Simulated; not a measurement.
Species: the einsteinium ion Es+. Configuration: [Rn] 5f11 7s1 (the NIST ground configuration).

Method: scalar-relativistic Kohn-Sham, SOGGA, spin-polarised, spherical densities, point nucleus; open shells are filled with parallel spins first (spin-orbit coupling, left out, can overturn this in heavy ions); computed with a radial shooting solver on a logarithmic mesh with Libxc functionals.

Energy parts (Ry):
total: -67644.2971
kinetic: 82633.6654
electron-nucleus: -174072.3047
Hartree: 24858.0227
exchange-correlation: -1063.6806

Orbitals (lengths in bohr, moments of r in powers of bohr; <r^-3> diverges for s and p1/2):
orbital  occ.  eigenvalue (Ry)  <r^-3>      <r>
1s up       1        -10241.17       -  0.01216
1s down     1        -10241.17       -  0.01216
2s up       1        -1971.051       -  0.05105
2s down     1        -1971.049       -  0.05105
2p up       3        -1587.887   65400  0.04873
2p down     3        -1587.885   65400  0.04873
3s up       1        -509.3264       -   0.1320
3s down     1        -509.2973       -   0.1320
3p up       3        -404.8946   16340   0.1382
3p down     3        -404.8637   16340   0.1382
3d up       5        -325.1885    1685   0.1262
3d down     5        -325.1637    1685   0.1262
4s up       1        -135.4232       -   0.2838
4s down     1        -135.4032       -   0.2838
4p up       3        -101.4639    4466   0.3094
4p down     3        -101.4464    4465   0.3094
4d up       5        -71.11528   425.9   0.3198
4d down     5        -71.09584   425.8   0.3198
4f up       7        -40.22072   97.97   0.3101
4f down     7        -40.19156   97.97   0.3101
5s up       1        -31.36150       -   0.5774
5s down     1        -31.27266       -   0.5768
5p up       3        -20.52435    1143   0.6553
5p down     3        -20.41209    1147   0.6546
5d up       5        -10.19997   91.14   0.7584
5d down     5        -10.06999   91.50   0.7577
5f up       7         -0.87667   10.51    1.148
5f down     4         -0.74929   10.40    1.160
6s up       1         -4.82191       -    1.273
6s down     1         -4.70430       -    1.278
6p up       3         -2.33600   168.5    1.626
6p down     3         -2.24366   165.7    1.632
7s up       1         -0.71877       -    3.494
7s down     0         -0.63408       -    3.503

The highest occupied level is 7s up at -9.779 eV. The density falls to 0.001 e/bohr^3 at r = 4.36 bohr. Spin moment in Bohr magnetons: 4. For comparison, the ionisation energy in NIST's Atomic Spectra Database is 12.2 eV (semi-empirical). In exact Kohn-Sham theory the highest level is minus the ionisation energy, but local and semilocal functionals leave it too shallow, through self-interaction and a potential that decays too fast; potentials with the right tail come closer.

Run time: the calculation behind this took 0.4 s of wall time on one thread (processor not recorded).
